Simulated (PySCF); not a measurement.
## ¹⁹F chemical shifts

Theoretical values (PySCF 2.14.0 with density-fitted response routines): coordinates at the GFN2-xTB level, shielding tensors at PBE0/pcSseg-1 (GIAO). A single conformation, equivalent nuclei averaged, gas phase, no relativistic terms.

Shieldings were converted by a linear fit to measured shifts: ¹⁹F: δ = 146.13 − 0.903σ +14.6 on sp3 carbon (rms 6.0 ppm, 223 shifts, 7.0 ppm with the 5 outliers that the fit left out vs CFCl3, solution or neat liquid). A few per cent of atoms miss by over 2 rms, more outside the fitted compound classes.

Problem. Give the ¹⁹F shifts of `C=CC(F)=C(F)F`, `O=C1OCCC[C@@H]1F`, `Cc1cc(C(F)(F)F)sc1C(=O)F`, `Fc1ccc(S)c(OC(F)(F)F)c1`.

Solution. 
```json
{"compound": "[CH2:1]=[CH:2][C:3]([F:4])=[C:5]([F:6])[F:7]", "environment": "F6: vinylic fluorine", "δ (ppm)": "-101.4"}
{"compound": "[CH2:1]=[CH:2][C:3]([F:4])=[C:5]([F:6])[F:7]", "environment": "F7: vinylic fluorine", "δ (ppm)": "-116.5"}
{"compound": "[CH2:1]=[CH:2][C:3]([F:4])=[C:5]([F:6])[F:7]", "environment": "F4: vinylic fluorine", "δ (ppm)": "-189.4"}
{"compound": "O=C1OCCC[C@@H]1F", "environment": "fluorine on an sp3 carbon", "δ (ppm)": "-177.2"}
{"compound": "[CH3:1][c:2]1[cH:3][c:4]([C:5]([F:6])([F:7])[F:8])[s:9][c:10]1[C:11](=[O:12])[F:13]", "environment": "F13: fluorine bonded to C", "δ (ppm)": "25.0"}
{"compound": "[CH3:1][c:2]1[cH:3][c:4]([C:5]([F:6])([F:7])[F:8])[s:9][c:10]1[C:11](=[O:12])[F:13]", "environment": "F6/7/8: fluorine of a CF3 group (×3)", "δ (ppm)": "-56.7"}
{"compound": "[F:1][c:2]1[cH:3][cH:4][c:5]([SH:6])[c:7]([O:8][C:9]([F:10])([F:11])[F:12])[cH:13]1", "environment": "F10/11/12: fluorine of an OCF3 group (×3)", "δ (ppm)": "-57.6"}
{"compound": "[F:1][c:2]1[cH:3][cH:4][c:5]([SH:6])[c:7]([O:8][C:9]([F:10])([F:11])[F:12])[cH:13]1", "environment": "F1: aryl fluorine", "δ (ppm)": "-115.2"}
```

Problem. Order these by ¹⁹F shift, lowest first.
A. O=C1C[C@H](CCF)O1
B. C#C[C@@]1([SiH2]Cl)[SiH2]CC[C@@H]1F
C. C/C=C(/OC)C(=O)F
D. CO[C@@H]1C[C@H]1C(=O)F

Solution. A (-220.2 ppm, fluorine on an sp3 carbon), B (-171.8 ppm, fluorine on an sp3 carbon), C (23.2 ppm, fluorine bonded to C), D (49.4 ppm, fluorine bonded to C).

Run times: 8 timed runs behind this (PBE0/pcSseg-1 NMR shielding; inputs of 10 to 20 atoms) took 9.2 s to 2.7 min of wall time each (median 37 s), on one thread of various AMD EPYC and Arm Neoverse processors (where recorded). Some hosts were shared, so the times are rough.
